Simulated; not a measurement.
Results of a calculation; reference values are marked as such.
Species: Db VI. Configuration: [Rn] 5f14.

Level of theory: scalar-relativistic Kohn-Sham, SCAN, spin-polarised, spherical densities, finite nucleus; meta-GGA in the generalised Kohn-Sham scheme; Fermi nuclear charge, rms radius 5.96 fm (estimated from 0.836 A^(1/3) + 0.57 fm) (a radial shooting solver on a logarithmic mesh with Libxc functionals).

Energy parts (Ry):
part                        energy
total                  -78898.9326
kinetic                 99315.9062
electron-nucleus      -205310.2749
Hartree                 28301.3550
exchange-correlation    -1205.9189

Orbitals (lengths in bohr, moments of r in powers of bohr):
[
 {"orbital": "1s", "occ.": "2", "eigenvalue (Ry)": "-11895.21", "<r>": "0.01105"},
 {"orbital": "2s", "occ.": "2", "eigenvalue (Ry)": "-2353.968", "<r>": "0.04632"},
 {"orbital": "2p", "occ.": "6", "eigenvalue (Ry)": "-1845.367", "<r>": "0.04520"},
 {"orbital": "3s", "occ.": "2", "eigenvalue (Ry)": "-622.9749", "<r>": "0.1202"},
 {"orbital": "3p", "occ.": "6", "eigenvalue (Ry)": "-485.4278", "<r>": "0.1278"},
 {"orbital": "3d", "occ.": "10", "eigenvalue (Ry)": "-389.8046", "<r>": "0.1174"},
 {"orbital": "4s", "occ.": "2", "eigenvalue (Ry)": "-174.4008", "<r>": "0.2571"},
 {"orbital": "4p", "occ.": "6", "eigenvalue (Ry)": "-129.6609", "<r>": "0.2832"},
 {"orbital": "4d", "occ.": "10", "eigenvalue (Ry)": "-93.04470", "<r>": "0.2926"},
 {"orbital": "4f", "occ.": "14", "eigenvalue (Ry)": "-57.33792", "<r>": "0.2807"},
 {"orbital": "5s", "occ.": "2", "eigenvalue (Ry)": "-44.84673", "<r>": "0.5164"},
 {"orbital": "5p", "occ.": "6", "eigenvalue (Ry)": "-30.34281", "<r>": "0.5889"},
 {"orbital": "5d", "occ.": "10", "eigenvalue (Ry)": "-17.44645", "<r>": "0.6729"},
 {"orbital": "6s", "occ.": "2", "eigenvalue (Ry)": "-10.02545", "<r>": "1.110"},
 {"orbital": "6p", "occ.": "6", "eigenvalue (Ry)": "-6.55135", "<r>": "1.374"},
 {"orbital": "5f", "occ.": "14", "eigenvalue (Ry)": "-5.66556", "<r>": "0.8858"}
]

The highest occupied level is 5f at -77.084 eV. The electron density at the nucleus is 2.136e+07 e/bohr^3 (large components only). For comparison, the ionisation energy in NIST's Atomic Spectra Database is 86 eV (theoretical). In exact Kohn-Sham theory the highest level is minus the ionisation energy, but local and semilocal functionals leave it too shallow, through self-interaction and a potential that decays too fast; potentials with the right tail come closer.

Run on one thread of a shared host, so times are rough (Arm Neoverse N1): 0.41 s of CPU time, 0.41 s wall, 12 iterations on 2203 mesh points.

Beside tabulated values, note that scalar-relativistic runs lack spin-orbit coupling.
